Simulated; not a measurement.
A set of 12 reactions (group exchange), with CCSD(T)/CBS values in kJ/mol:

```
                                                                                       reaction      ΔE
                           `[F][Zr]([SH])([Cl])[Cl]` + `C#C` → `C#[C][Zr]([F])([Cl])[Cl]` + H₂S    65.3
                                      `N[SiH2][GaH2]` + `CN(C)C` → `C[SiH2]N` + `C[N](C)[GaH2]`  -113.8
                                                          `C#CCCCC` + `C#N` → `CCCC#N` + `C#CC`   -33.7
                                                `ClB[TeH]` + `[InH3]` → `[InH2][BH][TeH]` + HCl    66.0
                                                    `C[Se]B1CO1` + `C#C` → `C#C[Se]C` + `B1CO1`    94.3
                                    `BS[SiH2][SiH2][SiH3]` + BH₃ → `B[SiH2][SiH2][SiH3]` + `BS`    61.9
`[GeH3][SiH2][GeH2][SiH2][GeH2][GeH3]` + `C=C` → `C=C[SiH2][GeH3]` + `[GeH3][SiH2][GeH2][GeH3]`    36.7
                                `[GeH3][SiH2][GeH3]` + `[SiH3]S` → `S[SiH2][SiH2][GeH3]` + GeH₄    12.6
                     `C[O][SnH]([Cl])[O]C` + `CCC(N)=O` → `CC(C)C(N)=O` + `C[O][SnH]([OH])[Cl]`   -62.5
                          `FCN[SiH3]` + `[SiH3]C1[SiH2]S1` → `[SiH3]C1([SiH3])[SiH2]S1` + `NCF`    18.9
                                        `N[SiH]1[SiH2]S1` + SiH₄ → `[SiH3][SiH]1[SiH2]S1` + NH₃    41.1
                                                      `CC(C)(C)N` + CH₃NH₂ → `CC(C)(N)CN` + CH₄   -19.7
```

Program: an electronic-structure code. Geometries: PBE0-D4/def2-TZVP. ΔE: electronic, gas phase. CBS: MP2 limit from def2 TZ/QZ plus the TZ coupled-cluster correction, frozen cores. This one scheme is used for every species. DFT in def2-TZVPP. B3LYP here is the variant with VWN-RPA as its local correlation; programs differ in this. def2 core potentials past Kr. For Ga, Ge, In, Se, Sn, Te, Zr outer-core shells are correlated without core-valence functions, which leaves a few kJ/mol of doubt a bond. Scalar relativity is left out up to krypton. Each species was taken in one conformer, which may not be the lowest.

**Question.** Give the mean, mean absolute and largest difference (level minus CCSD(T)/CBS, kJ/mol) for: B3LYP-D4, ωB97X-V, B2PLYP, r2SCAN, PBE0, HF/def2-TZVPP, CCSD/def2-TZVPP, CCSD(T)/def2-TZVPP, HF/def2-QZVPP, MP2/def2-QZVPP, SCS-MP2/def2-QZVPP, HF/CBS(def2), MP2/CBS(def2), CCSD/CBS(def2). (An estimate is asked.)

**Answer.** The calculation gave: 
```csv
level,mean,mean absolute,largest
B3LYP-D4,0.7,4.9,13.0
ωB97X-V,1.1,5.1,14.3
B2PLYP,0.2,6.1,11.7
r2SCAN,-1.1,5.2,12.9
PBE0,-1.0,7.2,16.2
HF/def2-TZVPP,4.3,13.4,-24.9
CCSD/def2-TZVPP,0.2,3.4,-7.3
CCSD(T)/def2-TZVPP,-0.5,1.8,-6.2
HF/def2-QZVPP,4.2,13.7,-27.2
MP2/def2-QZVPP,0.0,3.9,10.4
SCS-MP2/def2-QZVPP,0.6,4.5,9.6
HF/CBS(def2),4.1,13.8,-27.6
MP2/CBS(def2),0.2,4.0,12.0
CCSD/CBS(def2),0.7,1.9,3.8
```

The largest T1 diagnostic in the set is 0.017, for `[F][Zr]([SH])([Cl])[Cl]` (customary mark 0.02).

CCSD(T)/CBS is a level of theory with its own doubt, and the functionals carry their triple-zeta basis error, so these figures describe this set and don't rank the functionals.

Wall-clock times of runs on species here (2 to 20 atoms): PBE0-D4/def2-TZVPP single point (47 runs), 0.2 to 22 s each on 2 to 6 threads, plus one NVIDIA H100 GPU for 6 of the runs; B3LYP-D4/def2-TZVPP single point (47 runs), 0.25 to 31 s each on 2 to 6 threads, plus one NVIDIA H100 GPU for 6 of the runs; CCSD(T)/def2-QZVPP single point (12 runs), 0.95 to 33 s each on 2 threads, plus one NVIDIA H100 GPU for one of the runs; MP2/def2-QZVPP single point (33 runs), 4.6 to 54 s each on 2 to 6 threads, plus one NVIDIA H100 GPU for 7 of the runs; CCSD(T)/def2-TZVPP single point (47 runs), 0.25 s to 11 min each on 2 to 6 threads, plus one NVIDIA H100 GPU for 7 of the runs; PBE0-D4/def2-TZVP vibrational analysis (39 runs), 1.5 s to 5.2 min each on 2 to 4 threads, plus one NVIDIA H100 GPU for 3 of the runs. They ran on various AMD EPYC, Arm Neoverse and Intel Xeon processors (where recorded). Some hosts and some GPUs were shared, and the program was a development build.
